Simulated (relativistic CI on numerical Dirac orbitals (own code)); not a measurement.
# Inner-shell lines of Pa86+

Method of calculation: Dirac-Coulomb-Breit CI, KLI orbitals optimised for each configuration, a model potential for QED, valence Slater integrals scaled by 0.85 (own radial code, finite nucleus).

Configuration list: 1s2 2s2 2p, 1s 2s2 2p2, 1s 2s2 2p 3p, 1s2 2s 2p2, 1s 2s 2p3, 1s 2s 2p2 3p. Levels of other configurations are missing.

The table holds the strongest lines. The upper levels have an inner-shell vacancy. Auger decay, open to those above the ionisation limit, is not computed, and radiative decays to configurations outside the model are missing too. Absolute energies can be off by a few tenths of a per cent, and at this charge the scaling can make term splittings too narrow, so close lines can change order. LS names give the leading component, which can be well under half, for lower levels too. Brackets number the levels in order of energy.

```csv
E (eV),Upper,Lower,A (s⁻¹),gA (s⁻¹)
93194.4,1s 2s 2p3 4P°_5/2 [16],1s2 2s 2p2 2D_5/2 [5],1.95e+16,1.17e+17
93227.9,1s 2s 2p3 4P°_5/2 [16],1s2 2s 2p2 4P_3/2 [4],2.24e+16,1.34e+17
93271.3,1s 2s 2p3 4D°_7/2 [23],1s2 2s 2p2 4P_5/2 [8],2.82e+16,2.26e+17
93278.6,1s 2s 2p3 4D°_5/2 [26],1s2 2s 2p2 2P_3/2 [9],1.77e+16,1.06e+17
93284.2,1s 2s2 2p2 2D_5/2 [12],1s2 2s2 2p 2P°_3/2 [3],2.86e+16,1.72e+17
93284.3,1s 2s 2p3 6S°_5/2 [24],1s2 2s 2p2 4P_5/2 [8],1.92e+16,1.15e+17
93293.1,1s 2s 2p3 4P°_3/2 [27],1s2 2s 2p2 2S_1/2 [10],2.85e+16,1.14e+17
93301.3,1s 2s2 2p2 4P_3/2 [13],1s2 2s2 2p 2P°_3/2 [3],2.67e+16,1.07e+17
97099.4,1s 2s 2p3 2P°_3/2 [17],1s2 2s 2p2 4P_1/2 [2],3.59e+16,1.44e+17
97243.3,1s 2s 2p3 2D°_3/2 [30],1s2 2s 2p2 2D_3/2 [6],4.68e+16,1.87e+17
97264.9,1s 2s 2p3 4D°_5/2 [26],1s2 2s 2p2 2D_5/2 [5],3.72e+16,2.23e+17
97266.5,1s 2s 2p3 4S°_3/2 [25],1s2 2s 2p2 4P_3/2 [4],5.11e+16,2.05e+17
97280.7,1s 2s 2p3 4P°_3/2 [27],1s2 2s 2p2 2D_5/2 [5],2.71e+16,1.08e+17
97300.5,1s 2s2 2p2 2D_3/2 [15],1s2 2s2 2p 2P°_1/2 [1],3.18e+16,1.27e+17
97359.8,1s 2s 2p3 4P°_5/2 [34],1s2 2s 2p2 4P_5/2 [8],3.42e+16,2.05e+17
97365.3,1s 2s 2p3 2D°_5/2 [31],1s2 2s 2p2 2D_3/2 [6],1.72e+16,1.03e+17
97385.4,1s 2s2 2p2 2P_3/2 [21],1s2 2s2 2p 2P°_3/2 [3],7.16e+16,2.86e+17
97389.0,1s 2s 2p3 2P°_1/2 [36],1s2 2s 2p2 2P_3/2 [9],6.10e+16,1.22e+17
97454.8,1s 2s 2p3 2P°_3/2 [35],1s2 2s 2p2 4P_5/2 [8],5.20e+16,2.08e+17
97512.6,1s 2s 2p3 2P°_3/2 [37],1s2 2s 2p2 2P_3/2 [9],3.50e+16,1.40e+17
```

Cost: the calculation behind this took 0.34 s of wall time on one thread (processor not recorded).
